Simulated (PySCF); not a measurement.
Al2(mu-H)2(H)4 (Al₂H₆), SMILES [AlH3].[AlH3] (of the two monomers; the molecule is their bridged dimer), neutral, multiplicity 1. Atoms are numbered in the order given.

```xyz
8

Al     0.0000     0.0000     1.3033
Al     0.0000     0.0000    -1.3033
H      1.1447     0.0000     0.0000
H      0.0000    -1.4110     1.9938
H      0.0000     1.4110     1.9938
H     -1.1447     0.0000     0.0000
H      0.0000    -1.4110    -1.9938
H      0.0000     1.4110    -1.9938
```

Geometry optimised at B3LYP-D3(BJ)/def2-TZVP. The isomer is the one that the SMILES or the coordinates give; other isomers of the formula were not compared.

Method: PySCF with r2SCAN/def2-TZVPD.

Mulliken values depend strongly on the basis, most of all with diffuse functions as here. ESP charges are fitted to the potential on shells at 1.4 to 2.0 van der Waals radii. Atomic charges (e):

| atom | ESP fit | Mulliken | meta-Löwdin |
|---|---|---|---|
| Al1 | 0.60 | 0.44 | 0.40 |
| Al2 | 0.60 | 0.44 | 0.40 |
| H3 | -0.15 | -0.12 | -0.14 |
| H4 | -0.22 | -0.16 | -0.13 |
| H5 | -0.22 | -0.16 | -0.13 |
| H6 | -0.15 | -0.12 | -0.14 |
| H7 | -0.22 | -0.16 | -0.13 |
| H8 | -0.22 | -0.16 | -0.13 |
